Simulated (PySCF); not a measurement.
Here is a job for PySCF.
```python
from pyscf import gto, scf, dft

mol = gto.Mole()
mol.atom = '''
    C    -0.01711389    0.13861103   -1.25945287
    Si    0.00774095   -0.06609183    0.57241213
    H    -0.92959358    0.22915764   -1.82227983
    H     0.88009381    0.20740535   -1.84926448
    H     0.03350168    1.24334789    1.24448153
    H    -1.19792114   -0.77868484    1.00294438
    H     1.20822931   -0.80760657    0.96706573
'''
mol.basis = '6-31g**'
mol.spin = 1
mol.verbose = 4
mol.build()

mf = dft.UKS(mol)
mf.xc = 'b3lyp5'
mf = mf.density_fit(auxbasis='def2-universal-jkfit')
mf.kernel()
```

Q: What does this run give for the total energy, dipole moment, nuclear repulsion energy, number of basis functions, HOMO energy, Mulliken (on the basis functions themselves) charges in atom order?

A: 
| Quantity | Result |
|---|---|
| total energy | -330.4500 Eh |
| dipole moment | 0.62 D |
| nuclear repulsion energy | 56.2975 Eh |
| number of basis functions | 57 |
| HOMO energy | -6.28 eV |
| Mulliken (on the basis functions themselves) charges in atom order | C1 -0.40, Si2 0.42, H3 0.13, H4 0.13, H5 -0.09, H6 -0.09, H7 -0.09 |

These values belong to the state on which the SCF converged, which isn't shown to be the lowest.
